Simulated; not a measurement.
Fm60+, configuration [Kr] 4d4.

Calculated with a radial shooting solver on a logarithmic mesh with Libxc functionals: non-relativistic Kohn-Sham, PBE, spin-polarised, spherical densities, point nucleus; open shells are filled with parallel spins first (spin-orbit coupling, left out, can overturn this in heavy ions); relativity is left out, which matters for an element this heavy.

Energy parts (eV):
| part | energy |
|---|---|
| total | -773106.80 |
| kinetic | 773043.13 |
| electron-nucleus | -1679562.57 |
| Hartree | 143127.76 |
| exchange-correlation | -9715.12 |

Orbitals (lengths in bohr, moments of r in powers of bohr; <r^-3> diverges for s and p1/2):
orbital  occ.  eigenvalue (eV)  <r^-3>       <r^4>      <r^2>  <1/r>
1s up       1        -122865.0       -   2.341e-07  0.0003051  99.44
1s down     1        -122864.8       -   2.341e-07  0.0003051  99.44
2s up       1        -24472.16       -  0.00003593   0.004645  23.69
2s down     1        -24464.23       -  0.00003594   0.004645  23.69
2p up       3        -23851.28   36550  0.00002216   0.003403  23.73
2p down     3        -23845.13   36560  0.00002216   0.003402  23.73
3s up       1        -8709.176       -    0.001047    0.02677  9.564
3s down     1        -8704.572       -    0.001044    0.02673  9.571
3p up       3        -8413.633    8735   0.0008943    0.02425  9.526
3p down     3        -8409.316    8742   0.0008912    0.02422  9.531
3d up       5        -7872.850    1599   0.0005515    0.01811  9.457
3d down     5        -7866.896    1599   0.0005503    0.01810  9.457
4s up       1        -4254.604       -     0.01340    0.09883  4.883
4s down     1        -4239.024       -     0.01346    0.09905  4.873
4p up       3        -4116.948    2985     0.01286    0.09607  4.836
4p down     3        -4101.054    2972     0.01293    0.09630  4.827
4d up       4        -3872.460   530.7     0.01123    0.08815  4.743
4d down     0        -3855.898   530.0     0.01129    0.08834  4.739

The highest occupied level is 4d up at -3872.5 eV. Spin moment in Bohr magnetons: 4. Virial ratio -V/T = 2.00008. The electron density at the nucleus is 7.244e+05 e/bohr^3. Summed over all electrons, <r^2> = 1.538 bohr^2, which gives a Langevin (diamagnetic) susceptibility term of -1.22 x 10^-6 cm^3/mol. For comparison, the ionisation energy in NIST's Atomic Spectra Database is 3986 eV (theoretical). In exact Kohn-Sham theory the highest level is minus the ionisation energy, but local and semilocal functionals leave it too shallow, through self-interaction and a potential that decays too fast; potentials with the right tail come closer. The spin density at the nucleus is -8.48 e/bohr^3 (1s -1.80, 2s -7.70, 3s -13.14, 4s 14.16).

Timing: the calculation behind this took 0.12 s of wall time on one thread (processor not recorded).
